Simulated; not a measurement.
Results of a calculation; reference values are marked as such.
Ionisation ladder of protactinium, from Pa LXXXIX to Pa XCI. Each ion is in the ground configuration listed by NIST, and IE = E(next ion) - E(this ion), with E = 0 for the bare nucleus. Level of theory: scalar-relativistic Kohn-Sham, BLYP, spin-polarised, spherical densities, finite nucleus; open shells are filled with parallel spins first (spin-orbit coupling, left out, can overturn this in heavy ions); Fermi nuclear charge, rms radius 5.6995 fm (a radial shooting solver on a logarithmic mesh with Libxc functionals).

| species | configuration | E (hartree) | IE, Delta-SCF (eV) | -e(HOMO) (eV) | HOMO | IE, NIST (eV) | kind | error (eV) |
|---|---|---|---|---|---|---|---|---|
| Pa LXXXIX | [He] 2s1 | -10573.7225 | 32066 | 31896 | 2s up | 31972 | theory | +94.0 |
| Pa XC | [He] | -9395.3336 | 126883 | 126192 | 1s | 126305 | theory | +578.0 |
| Pa XCI | 1s1 | -4732.4749 | 128777 | 128080 | 1s up | 128507 | theory | +270.2 |

Reference values: NIST Atomic Spectra Database (exp. = measured, semi-emp. = semi-empirical, theory = theoretical value adopted there). Errors are taken from the NIST values before rounding. The ionisation energy per charge of the ion left behind rises most, in proportion, at Pa XC ([He]), from 360.29 to 1409.8 eV.

Timing: 3 timed runs behind this needed 0.03 to 0.04 s of wall time each, on one thread (processor not recorded).
